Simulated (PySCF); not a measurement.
# 29Si chemical shifts

PySCF calculation with σ from GIAO-PBE0/pcSseg-1 and geometry: GFN2-xTB; non-relativistic Hamiltonian, single conformer, in vacuum, fast rotation and ring inversion assumed for equivalent nuclei.

Shieldings were converted by a linear fit to measured shifts: 29Si: δ = 279.94 − 0.822σ (rms 8.9 ppm, 72 shifts, 25.8 ppm with the 6 outliers that the fit left out vs TMS, solution or neat liquid). A few per cent of atoms miss by over 2 rms, more outside the fitted compound classes.

Problem. Give the 29Si shifts of `CC[Si@@H]1[SiH2][SiH2][Si@@H]1O[SiH3]`, `[SiH3]CO[Si@H]1C[SiH2][SiH2][SiH2]1`, `FC(F)C1=CCN1[SiH3]`, `S[SiH2]O[SiH2]C1CC1`, `C=C(C)[Si@@H](O)[SiH2]NC`, `CN(C=O)CC([SiH3])[SiH3]`, `C=C[Si@H](C)S[SiH2]O`, `OC/C=C\[SiH2]S[SiH3]`, `CC(C)[SiH2]c1cccs1`.

Solution. 
| compound | environment | δ (ppm) |
| --- | --- | --- |
| [CH3:1][CH2:2][Si@@H:3]1[SiH2:4][SiH2:5][Si@@H:6]1[O:7][SiH3:8] | Si6: silicon bonded to O, 2 Si, H, in a 4-membered ring | 12.9 |
| [CH3:1][CH2:2][Si@@H:3]1[SiH2:4][SiH2:5][Si@@H:6]1[O:7][SiH3:8] | Si3: silicon bonded to C, 2 Si, H, in a 4-membered ring | -31.5 |
| [CH3:1][CH2:2][Si@@H:3]1[SiH2:4][SiH2:5][Si@@H:6]1[O:7][SiH3:8] | Si8: silicon bonded to O, 3 H | -42.7 |
| [CH3:1][CH2:2][Si@@H:3]1[SiH2:4][SiH2:5][Si@@H:6]1[O:7][SiH3:8] | Si5: silicon bonded to 2 Si, 2 H, in a 4-membered ring | -86.8 |
| [CH3:1][CH2:2][Si@@H:3]1[SiH2:4][SiH2:5][Si@@H:6]1[O:7][SiH3:8] | Si4: silicon bonded to 2 Si, 2 H, in a 4-membered ring | -95.6 |
| [SiH3:1][CH2:2][O:3][Si@H:4]1[CH2:5][SiH2:6][SiH2:7][SiH2:8]1 | Si4: silicon bonded to C, O, Si, H, in a 5-membered ring | 1.3 |
| [SiH3:1][CH2:2][O:3][Si@H:4]1[CH2:5][SiH2:6][SiH2:7][SiH2:8]1 | Si6: silicon bonded to C, Si, 2 H, in a 5-membered ring | -70.2 |
| [SiH3:1][CH2:2][O:3][Si@H:4]1[CH2:5][SiH2:6][SiH2:7][SiH2:8]1 | Si1: silicon bonded to C, 3 H | -72.6 |
| [SiH3:1][CH2:2][O:3][Si@H:4]1[CH2:5][SiH2:6][SiH2:7][SiH2:8]1 | Si7: silicon bonded to 2 Si, 2 H, in a 5-membered ring | -108.2 |
| [SiH3:1][CH2:2][O:3][Si@H:4]1[CH2:5][SiH2:6][SiH2:7][SiH2:8]1 | Si8: silicon bonded to 2 Si, 2 H, in a 5-membered ring | -123.9 |
| FC(F)C1=CCN1[SiH3] | silicon bonded to N, 3 H | -58.5 |
| [SH:1][SiH2:2][O:3][SiH2:4][CH:5]1[CH2:6][CH2:7]1 | Si4: silicon bonded to C, O, 2 H | -17.6 |
| [SH:1][SiH2:2][O:3][SiH2:4][CH:5]1[CH2:6][CH2:7]1 | Si2: silicon bonded to O, S, 2 H | -25.0 |
| [CH2:1]=[C:2]([CH3:3])[Si@@H:4]([OH:5])[SiH2:6][NH:7][CH3:8] | Si4: silicon bonded to C, O, Si, H | -18.2 |
| [CH2:1]=[C:2]([CH3:3])[Si@@H:4]([OH:5])[SiH2:6][NH:7][CH3:8] | Si6: silicon bonded to N, Si, 2 H | -53.3 |
| CN(C=O)CC([SiH3])[SiH3] | silicon bonded to C, 3 H (×2) | -64.0 |
| [CH2:1]=[CH:2][Si@H:3]([CH3:4])[S:5][SiH2:6][OH:7] | Si3: silicon bonded to 2 C, S, H | -17.1 |
| [CH2:1]=[CH:2][Si@H:3]([CH3:4])[S:5][SiH2:6][OH:7] | Si6: silicon bonded to O, S, 2 H | -20.0 |
| [OH:1][CH2:2]/[CH:3]=[CH:4]\[SiH2:5][S:6][SiH3:7] | Si5: silicon bonded to C, S, 2 H | -42.2 |
| [OH:1][CH2:2]/[CH:3]=[CH:4]\[SiH2:5][S:6][SiH3:7] | Si7: silicon bonded to S, 3 H | -55.8 |
| CC(C)[SiH2]c1cccs1 | silicon bonded to 2 C, 2 H | -37.4 |

Timing: 9 timed runs behind this (PBE0/pcSseg-1 NMR shielding; inputs of 15 to 22 atoms) took 41 s to 1.8 min of wall time each (median 78 s), on one thread of various Arm Neoverse and Intel Xeon processors (where recorded). Some hosts were shared, so the times are rough.
